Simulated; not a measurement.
Two isomers of C3H9BSi: A = `BC(=C)C[SiH3]`, B = `C=C([SiH3])BC`.

Computed with an electronic-structure code on PBE0-D4/def2-TZVP structures; ΔE is electronic, products minus reactants. CBS: MP2 limit from def2 TZ/QZ plus the TZ coupled-cluster correction, frozen cores. DFT in def2-TZVPP. B3LYP here is the variant with VWN-RPA as its local correlation; programs differ in this. Each species was taken in one conformer, which may not be the lowest.

Which is lower in electronic energy at CCSD(T)/CBS, and by how much? (Estimate.)

Computed: B, by 11.0 kcal/mol.

Give E(B) − E(A) in kcal/mol with MP2/def2-TZVPP, ωB97M-V, B3LYP-D4, B3LYP, PBE0-D4, HF/def2-TZVPP, CCSD(T)/def2-TZVPP. (Best estimate.)

The calculation gave: MP2/def2-TZVPP -10.5, ωB97M-V -11.3, B3LYP-D4 -11.1, B3LYP -11.4, PBE0-D4 -11.3, HF/def2-TZVPP -11.2, CCSD(T)/def2-TZVPP -10.8. None reverses the order clearly.

Largest T1 diagnostic: 0.011.

Wall times of runs on species here: CCSD(T)/def2-TZVPP single point (2 runs), 2.5 to 6 min each. They ran on 4 threads of Arm Neoverse N1 or Intel Xeon 6975P-C. Shared hosts; development build.
